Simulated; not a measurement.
`BrB1BC1` + H₂O → `OB1BC1` + HBr at 600 K and 1 bar (formal hydrolysis of a B–Br bond).

Computed with an electronic-structure code on PBE0-D4/def2-TZVP structures; ΔE is electronic, products minus reactants. CCSD(T)/CBS adds triple-zeta CCSD(T) − MP2 to the extrapolated MP2 energy (def2 sets, frozen cores). This one scheme is used for every species. For Br outer-core shells are correlated without core-valence functions, which leaves a few kJ/mol of doubt a bond. Scalar relativity is left out up to krypton. One conformer a species, not always the lowest. Close contacts that the SMILES don't draw, and that count in the energies: H···B 1.49 Å in `BrB1BC1`.

```csv
species,CCSD(T)/CBS energy (Eh),H − E (kJ/mol),S (J/(mol·K))
`BrB1BC1`,-2662.71870,151.4,374.5
H₂O,-76.37941,76.8,212.8
`OB1BC1`,-165.19383,190.4,353.2
HBr,-2573.91920,33.5,219.1
```

H − E and S are ideal-gas, rigid-rotor, harmonic terms from PBE0-D4/def2-TZVP, for one conformer and one mirror image of each species. 1 Eh = 2625.50 kJ/mol, R = 8.31446 J/(mol·K).

By hand: ΔE, ΔH, ΔS and ΔG.

ΔE = (-165.19383) + (-2573.91920) − (-2662.71870) − (-76.37941) = -0.01492 Eh = -39.2 kJ/mol. Δ(H − E) = 190.4 + 33.5 − 151.4 − 76.8 = -4.3, so ΔH = -43.5 kJ/mol. ΔS = 353.2 + 219.1 − 374.5 − 212.8 = -15.0 J/(mol·K). ΔG = -43.5 − 600 × (-15.0)/1000 = -34.5 kJ/mol.

By hand: the equilibrium constant, and the temperature at which ΔG would vanish if ΔH and ΔS stayed fixed.

log₁₀ K = −ΔG/(RT ln 10) = 3.0. ΔG = 0 at ΔH/ΔS = 2900 K, far beyond where these terms or the molecules hold.

ΔH outweighs TΔS. A doubt of 5 kJ/mol in ΔE shifts log₁₀ K by 0.4 here. Other conformers and mirror images would add mixing entropy, several J/(mol·K) or more a flexible species. These are equilibria of isolated gas molecules and say nothing of rates. Largest T1 diagnostic: 0.013 (customary marks: 0.02 for closed shells, 0.045 for open ones).

Wall-clock times of runs on species here (2 to 8 atoms): PBE0-D4/def2-TZVP relaxation (4 runs), 0.8 to 54 s each; PBE0-D4/def2-TZVP vibrational analysis (4 runs), 0.8 s to 2.1 min each. They ran on 2 threads of various AMD EPYC and Arm Neoverse processors (where recorded). Some hosts were shared with other jobs. The program was a development build.
